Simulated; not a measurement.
Sr4+, configuration [Ar] 3d9 4s2 4p4 4d1 (not the ground configuration).

All-electron calculation, Dirac Kohn-Sham, BLYP, spin-unpolarised, spherical densities, point nucleus; open shells are shared between the two j in proportion to 2j + 1. Program: a radial shooting solver on a logarithmic mesh with Libxc functionals.

Energy parts (eV):
part                       energy
total                  -86276.070
kinetic                 88890.524
electron-nucleus      -206060.133
Hartree                 33699.978
exchange-correlation    -2806.437

Orbitals (lengths in bohr, moments of r in powers of bohr; <r^-3> diverges for s and p1/2):
\begin{tabular}{lrrrrrr}
orbital & occ. & eigenvalue (eV) & <r> & <r^-3> & <1/r> & small-component weight \\ \hline
1s1/2 & 2 & -16007.58 & 0.03916 & - & 39.00 & 1.91e-02 \\
2s1/2 & 2 & -2230.984 & 0.1721 & - & 8.781 & 3.84e-03 \\
2p1/2 & 2 & -2037.305 & 0.1474 & - & 8.754 & 3.84e-03 \\
2p3/2 & 4 & -1968.839 & 0.1516 & 1714 & 8.413 & 3.73e-03 \\
3s1/2 & 2 & -400.1345 & 0.4876 & - & 2.964 & 9.88e-04 \\
3p1/2 & 2 & -329.8153 & 0.4855 & - & 2.860 & 9.38e-04 \\
3p3/2 & 4 & -319.0307 & 0.4955 & 272.9 & 2.778 & 9.10e-04 \\
3d3/2 & 3.6 & -195.9350 & 0.4827 & 37.91 & 2.573 & 8.01e-04 \\
3d5/2 & 5.4 & -194.0105 & 0.4861 & 36.48 & 2.552 & 7.93e-04 \\
4s1/2 & 2 & -89.7103 & 1.257 & - & 1.081 & 2.21e-04 \\
4p1/2 & 1.33333 & -70.3305 & 1.371 & - & 0.9782 & 1.88e-04 \\
4p3/2 & 2.66667 & -68.7650 & 1.395 & 39.84 & 0.9576 & 1.82e-04 \\
4d3/2 & 0.4 & -40.1351 & 1.777 & 3.678 & 0.7352 & 1.16e-04 \\
4d5/2 & 0.6 & -39.9517 & 1.785 & 3.546 & 0.7313 & 1.15e-04 \\
4f5/2 & 0 & -18.6279 & 3.050 & 0.1180 & 0.3883 & 3.30e-05 \\
4f7/2 & 0 & -18.6250 & 3.051 & 0.1177 & 0.3881 & 3.30e-05 \\
5s1/2 & 0 & -32.9105 & 2.805 & - & 0.4722 & 6.26e-05 \\
5p1/2 & 0 & -27.3316 & 3.120 & - & 0.4252 & 5.36e-05 \\
5p3/2 & 0 & -26.9730 & 3.157 & 9.184 & 0.4195 & 5.28e-05 \\
\end{tabular}

The highest occupied level is 4d5/2 at -39.952 eV. The density falls to 0.001 e/bohr^3 at r = 3.17 bohr.

The calculation behind this took 0.19 s of wall time on one thread (processor not recorded).
